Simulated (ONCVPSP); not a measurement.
**Building the ONCV potential for lead (Pb) (PBE, fully relativistic).**

Pb, optimised norm-conserving Vanderbilt (ONCV), made with ONCVPSP 4.0.1 (PBE, fully relativistic). Core [Xe] 4f14 5d10, reference 6s2 6p1.75 (charge +0.25). Waves: 6s: rc 1.65 bohr, ncon 4, nbas 9, qcut 4.6 1/bohr, 2 projectors, debl 1.5 Ha; 6p: rc 2.25 bohr, ncon 4, nbas 9, qcut 3.9 1/bohr, 3 projectors, debl 0.8 Ha. Local part: polynomial inside 1.45 bohr (lpopt 5, dvloc0 3 Ha). Core correction: none.

Open shells are filled in proportion to 2j + 1.

All-electron outer shells of the reference configuration (PBE, scalar-relativistic, ld1.x):

```csv
shell,level (eV),outermost node (bohr),outermost maximum (bohr)
5p,-87.60,0.49,0.88
5d,-22.94,0.52,1.07
6s,-13.71,1.01,1.95
6p,-4.97,1.18,2.63
```

(1) Does the generator finish with these settings?

## Answers

(1) No. ONCVPSP 4.0.1 stopped with "optimize: ERROR ps0norm > uunorm, code will stop": the continuity conditions at rc already need more norm inside rc than the all-electron wave has, so norm conservation cannot be met. It happened in the s channel.

Cost: the ONCVPSP run behind this lasted 0.65 s of wall time on one thread (processor not recorded). Launch command: `oncvpspr.x < Pb.dat > Pb.out`.
